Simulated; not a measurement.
The numbers below are computed, except where a source is named.
Species: the tennessine ion Ts7+. Configuration: [Rn] 5f13 6d10 7s1 (not the ground configuration). Code: a radial shooting solver on a logarithmic mesh with Libxc functionals. Model: scalar-relativistic Kohn-Sham, PBEsol, spin-polarised, spherical densities, finite nucleus; open shells are filled with parallel spins first (spin-orbit coupling, left out, can overturn this in heavy ions); Fermi nuclear charge, rms radius 6.13 fm (estimated from 0.836 A^(1/3) + 0.57 fm).

Radial electron density D(r) = 4 pi r^2 rho(r):

```
   r/bohr * D(r) (the largest magnitude, 249, reaches the edge; | marks zero)
0.0006739 |             *
0.0007783 |               *
 0.000906 |                 *
 0.001055 |                    *
 0.001218 |                      *
 0.001418 |                         *
 0.001651 |                            *
 0.001907 |                               *
  0.00222 |                                  *
 0.002563 |                                    *
 0.002984 |                                      *
 0.003474 |                                        *
 0.004012 |                                         *
 0.004671 |                                         *
 0.005438 |                                         *
  0.00628 |                                       *
 0.007311 |                                     *
 0.008443 |                                   *
 0.009829 |                                  *
  0.01144 |                                 *
  0.01321 |                                  *
  0.01538 |                                     *
  0.01777 |                                          *
  0.02068 |                                               *
  0.02408 |                                                    *
  0.02781 |                                                      *
  0.03237 |                                                     *
  0.03769 |                                                 *
  0.04353 |                                             *
  0.05067 |                                          *
  0.05852 |                                            *
  0.06812 |                                                 *
  0.07931 |                                                      *
  0.09159 |                                                     *
   0.1066 |                                                *
   0.1241 |                                        *
   0.1434 |                                     *
   0.1669 |                                       *
   0.1927 |                                          *
   0.2244 |                                        *
   0.2612 |                               *
   0.3017 |                      *
   0.3512 |                  *
   0.4056 |                  *
   0.4722 |                  *
   0.5497 |               *
   0.6348 |            *
    0.739 |        *
   0.8603 |      *
   0.9936 |     *
    1.157 |    *
    1.336 |  *
    1.555 | *
     1.81 |*
    2.091 *
    2.434 *
    2.834 *
    3.273 *
     3.81 *
      4.4 *
```

D(r) has 5 maxima, at r = 0.00449, 0.0287, 0.0845, 0.199, 0.450 bohr, and minima at 0.0112, 0.0515, 0.145, 0.371 bohr, inside which lie 1.76, 10.43, 30.28, 62.72 electrons.

Timing: the run behind this took 0.47 s of wall time on one thread (processor not recorded).
